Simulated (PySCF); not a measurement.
A geometry optimisation on [Pt(C2H4)Cl3]-, `[Cl][Pt-]1([Cl])([Cl])<-[CH2]=[CH2]->1`.

Method: PBE0-D3(BJ)/def2-SVP geometry optimisation, gas phase, def2 core potentials past Kr (PySCF 2.14.0). Start geometry: GFN2-xTB. The input is one job of a driver script: a line of settings, then coordinates in Å.

Input:
```
{"job": {"xc": "PBE0", "basis": "def2-SVP", "d3": "d3bj", "grid": 1, "maxiter": 30, "shake": 0.03, "kind": "geom"}, "charge": -1, "multiplicity": 1}
Pt    -1.003230    -0.075890     0.005150
C      0.933600    -0.020660     0.694130
C      0.899910    -0.001520    -0.712870
H      1.248170     0.914910     1.238650
H      1.138430    -0.952290     1.201170
H      1.152790    -0.895650    -1.239890
H      1.194760     0.924210    -1.215580
Cl    -1.037340     2.338730     0.003220
Cl    -3.307030     0.019390     0.034410
Cl    -1.095410    -2.327980    -0.003990
```

Output:
```
step   0  E = -1577.72180459  max force = 0.049970
step   1  E = -1577.73033623  max force = 0.014640
step   2  E = -1577.73133737  max force = 0.004705
step   3  E = -1577.73115466  max force = 0.005233
step   4  E = -1577.73166802  max force = 0.002262
step   5  E = -1577.73174245  max force = 0.001020
step   6  E = -1577.73176558  max force = 0.001579
step   7  E = -1577.73177883  max force = 0.001185
step   8  E = -1577.73178322  max force = 0.000498
step   9  E = -1577.73178399  max force = 0.000131
optimisation converged
```

Energies in Eh; «max force» is the largest Cartesian gradient component in Eh/bohr.

Problem. At which steps does the energy rise by more than 1e-5 Eh?

Solution. At step 3 (+0.18 mEh).

Problem. Give the first gradient maximum in eV/Å.

Solution. With 1 Eh/bohr = 51.422 eV/Å, 2.570 eV/Å.

Main results: final energy -1577.73178 Eh after 9 steps.

Problem. Give the final coordinates.

Solution. 0.074 Å rms from the input after alignment:
```
atom  x, y, z in Å
Pt1   -1.0202    0.0026    0.0102
C2     0.9656   -0.0233    0.6943
C3     0.9520   -0.0113   -0.7117
H4     1.1503    0.9044    1.2445
H5     1.1315   -0.9633    1.2296
H6     1.1079   -0.9422   -1.2654
H7     1.1273    0.9256   -1.2492
Cl8   -0.9433    2.3421    0.0330
Cl9   -3.3540    0.0264    0.0329
Cl10  -0.9923   -2.3378   -0.0138
```

Problem. Estimate the wall time. Hardware: an AMD EPYC 9B45 with one thread, shared host with 96 logical CPUs at a one-minute load of 22. And the peak memory of the process?

Solution. About 60 s, with 0.56 GiB resident at the peak, the Python interpreter and its libraries included.
Labels such as C1 count atoms from 1, the log's own numbers from 0.
